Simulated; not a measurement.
At43+, configuration [Kr] 4d6 (the NIST ground configuration). Calculated with a radial shooting solver on a logarithmic mesh with Libxc functionals: Dirac Kohn-Sham, RPBE, spin-unpolarised, spherical densities, point nucleus; open shells fill j = l - 1/2 first.

Normalised radial functions P(r) = r R(r) (large component), r in bohr:

```
   r/bohr * 4p3/2, o 4d5/2 (the largest magnitude, 1.99, reaches the edge; | marks zero, & curves that meet)
 0.001373                             &
 0.001745                             &
 0.002218                             &
  0.00282                             &
 0.003585                             o*
 0.004557                             o*
 0.005793                             o *
 0.007364                             o *
 0.009362                             o  *
   0.0119                             o    *
  0.01513                             |o     *
  0.01923                             |o       *
  0.02445                             | o       *
  0.03108                             |   o       *
  0.03951                             |     o    *
  0.05023                             |        &
  0.06386                             |  *         o
  0.08118                       *     |               o
   0.1032               *             |               o
   0.1312            *                |            o
   0.1668                  *          |   o
    0.212                   o         |   *
   0.2695        o                    |                   *
   0.3426   o                         |                          *
   0.4356       o                     |                     *
   0.5537                 o           |           *
   0.7039                         o   |   *
   0.8948                            o|*
    1.138                             &
```

4p3/2: eigenvalue -2416.1 eV, 2 radial nodes at r = 0.0693, 0.201 bohr, <r> = 0.357 bohr, 90 % of the charge inside 0.510 bohr. 4d5/2: eigenvalue -2172.1 eV, 1 radial node at r = 0.179 bohr, <r> = 0.353 bohr, 90 % of the charge inside 0.513 bohr.

The run behind this took 0.11 s of wall time on one thread (processor not recorded).
